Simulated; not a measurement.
Ionisation ladder of berkelium, from Bk66+ to Bk87+. Each ion is in the ground configuration listed by NIST, and IE = E(next ion) - E(this ion). Method: scalar-relativistic Kohn-Sham, BLYP, spin-polarised, spherical densities, finite nucleus; open shells are filled with parallel spins first (spin-orbit coupling, left out, can overturn this in heavy ions); Fermi nuclear charge, rms radius 5.82 fm (estimated from 0.836 A^(1/3) + 0.57 fm); computed with a radial shooting solver on a logarithmic mesh with Libxc functionals.

species,configuration,E (hartree),"IE, Delta-SCF (eV)","IE, NIST (eV)",kind,error (eV)
Bk66+,[Ar] 3d10 4s2 4p1,-28153.2755,4728.6,5040,theory,-311.4
Bk67+,[Ar] 3d10 4s2,-27979.5019,5298.2,5270,theory,+28.2
Bk68+,[Ar] 3d10 4s1,-27784.7972,5390.8,5360,theory,+30.8
Bk69+,[Ar] 3d10,-27586.6901,8601.2,8500,theory,+101.2
Bk70+,[Ar] 3d9,-27270.6000,8782.6,8670,theory,+112.6
Bk71+,[Ar] 3d8,-26947.8459,8964.8,8850,theory,+114.8
Bk72+,[Ar] 3d7,-26618.3966,9147.6,9050,theory,+97.6
Bk73+,[Ar] 3d6,-26282.2277,9330.9,9240,theory,+90.9
Bk74+,[Ar] 3d5,-25939.3236,9566.7,9420,theory,+146.7
Bk75+,[Ar] 3d4,-25587.7522,9756.3,9880,theory,-123.7
Bk76+,[Ar] 3d3,-25229.2130,9946.7,10070,theory,-123.3
Bk77+,[Ar] 3d2,-24863.6768,10137.7,10280,theory,-142.3
Bk78+,[Ar] 3d1,-24491.1215,10329.1,10480,theory,-150.9
Bk79+,[Ar],-24111.5358,11375.0,11020,theory,+355.0
Bk80+,[Ne] 3s2 3p5,-23693.5132,11544.5,11190,theory,+354.5
Bk81+,[Ne] 3s2 3p4,-23269.2617,11711.3,11380,theory,+331.3
Bk82+,[Ne] 3s2 3p3,-22838.8777,11930.8,11550,theory,+380.8
Bk83+,[Ne] 3s2 3p2,-22400.4279,12103.8,13090,theory,-986.2
Bk84+,[Ne] 3s2 3p1,-21955.6233,12273.6,13300,theory,-1026.4
Bk85+,[Ne] 3s2,-21504.5767,13770.5,13720,theory,+50.5
Bk86+,[Ne] 3s1,-20998.5204,13964.5,13910,theory,+54.5
Bk87+,[Ne],-20485.3334,29676,28380,theory,+1295.6

Reference values: NIST Atomic Spectra Database (exp. = measured, semi-emp. = semi-empirical, theory = theoretical value adopted there). The ionisation energy per charge of the ion left behind rises most, in proportion, at Bk87+ ([Ne]), from 160.51 to 337.22 eV. Open shells are spherical and high-spin; term and fine-structure splittings are not resolved. Spin-orbit splitting is averaged out at the scalar-relativistic level.

Run times: 23 timed runs behind this took 0.09 to 0.18 s of wall time each (median 0.13 s), on one thread (processor not recorded).
